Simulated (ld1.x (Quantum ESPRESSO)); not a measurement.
**What one change does to a pseudopotential (Po (Z = 84), TM)**

ld1.x (Quantum ESPRESSO) 7.5 input, shortened:

```
&input
   title='Po', zed=84., rel=1, dft='PBE', iswitch=3,
   config='[Xe] 4f14 5d10 6s1 6p5'
 /
 &inputp
   pseudotype=2, tm=.true., lloc=-2, rcloc=1.35,
   nlcc=.true., new_core_ps=.true.
 /
3
6S  1  0   1.00   0.00  1.45  1.45  0.0
6P  2  1   5.00   0.00  2.15  2.15  0.0
5D  3  2  10.00   0.00  1.80  1.80  0.0
 &test
   configts(1)='5d10 6s1 6p5'
 /
```

Change: wave 6p (bound): rc 2.15 bohr becomes 6p (bound): rc 2.08 bohr.

Cutoffs: the cutoffs (Ry, on a coarse ladder) from which the occupation-weighted sum of valence levels, in a spherical-Bessel basis at the reference potential, stays within 10 and 1 mRy of its value at 400 Ry; they do not see the model core or the augmentation charge, which bear on the density cutoff. Errors are all-electron minus pseudo energies relative to the spin-unpolarised reference configuration.

Task: What does the change do?

Result: The potential gets neither clearly harder nor softer (60 Ry and 120 Ry → 60 Ry and 120 Ry); both files keep a bound ghost (s); of the 7 tests that both files solve, the error grows in 0 and shrinks in 2 by more than 15 % and 0.3 meV (median size 13.3 → 12.6 meV).

```csv
quantity,base,changed
"cutoff, loose",60 Ry,60 Ry
"cutoff, tight",120 Ry,120 Ry
loose cutoff by channel (10 mRy a level),"s 40 Ry, p 10 Ry, d 50 Ry","s 40 Ry, p 8 Ry, d 50 Ry"
bound ghosts,s,s
"error for 5d10 6s2 6p4, meV [ΔE -11.46 eV]",-1.1,-0.2
"error for 5d10 6s2 6p3, meV [ΔE -2.25 eV]",-22,-22
"error for 5d10 6s2 6p2, meV [ΔE 14.75 eV]",-22,-21
"error for 5d10 6s2 6p3.5, meV [ΔE -7.77 eV]",-13,-13
"error for 5d9 6s2 6p5, meV [ΔE 17.90 eV]",+78,+88
"error for 5d10 6s2 6p1, meV [ΔE 40.26 eV]",-8.4,-5.2
"error for 5d10 6s0 6p6, meV [ΔE 11.78 eV]",+7.2,+8.2
```

 A true bound ghost makes a file unfit for plane-wave use even where its test errors are small: the radial tests pick states by their node count and pass the ghost by.

Two timed runs behind this took 2.2 s of wall time each, on one thread (processor not recorded).
